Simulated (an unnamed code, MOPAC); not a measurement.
Molecule: CH₃Br₂Ge, charge 0, multiplicity 2. SMILES: [Ge]([Br])([Br])[CH3]

Atoms: C1, Ge2, Br3, Br4, H5, H6, H7. Bonds: C1-Ge2, C1-H5, C1-H6, C1-H7, Ge2-Br3, Ge2-Br4.

Bond lengths (Å) and angles (degrees) optimised at AM1 with MOPAC; PM7 with MOPAC; HF/3-21G with the unnamed code, each started from the B3LYP-D3(BJ)/def2-TZVP structure (unnamed code) of the last column. A row stands for all coordinates that are equal there; 9 of 10 kinds are shown.

```json
[
 {"coordinate": "C1-Ge2", "AM1": "2.000", "PM7": "1.816", "HF/3-21G": "1.956", "B3LYP-D3(BJ)/def2-TZVP": "1.987"},
 {"coordinate": "C1-H5", "AM1": "1.105", "PM7": "1.099", "HF/3-21G": "1.083", "B3LYP-D3(BJ)/def2-TZVP": "1.088"},
 {"coordinate": "C1-H6", "AM1": "1.105", "PM7": "1.100", "HF/3-21G": "1.084", "B3LYP-D3(BJ)/def2-TZVP": "1.090"},
 {"coordinate": "Ge2-Br3", "AM1": "2.223", "PM7": "2.257", "HF/3-21G": "2.395", "B3LYP-D3(BJ)/def2-TZVP": "2.351"},
 {"coordinate": "C1-Ge2-Br3", "AM1": "118.3", "PM7": "123.1", "HF/3-21G": "108.4", "B3LYP-D3(BJ)/def2-TZVP": "107.3"},
 {"coordinate": "Br3-Ge2-Br4", "AM1": "123.4", "PM7": "112.6", "HF/3-21G": "111.1", "B3LYP-D3(BJ)/def2-TZVP": "108.5"},
 {"coordinate": "Ge2-C1-H5", "AM1": "107.5", "PM7": "110.8", "HF/3-21G": "109.9", "B3LYP-D3(BJ)/def2-TZVP": "108.9"},
 {"coordinate": "Ge2-C1-H6", "AM1": "107.0", "PM7": "110.7", "HF/3-21G": "110.4", "B3LYP-D3(BJ)/def2-TZVP": "107.1"},
 {"coordinate": "H5-C1-H6", "AM1": "111.5", "PM7": "108.2", "HF/3-21G": "108.8", "B3LYP-D3(BJ)/def2-TZVP": "110.5"}
]
```

Mean signed difference of all 6 bond lengths from B3LYP-D3(BJ)/def2-TZVP: AM1 -0.032 Å, PM7 -0.054 Å, HF/3-21G 0.007 Å.
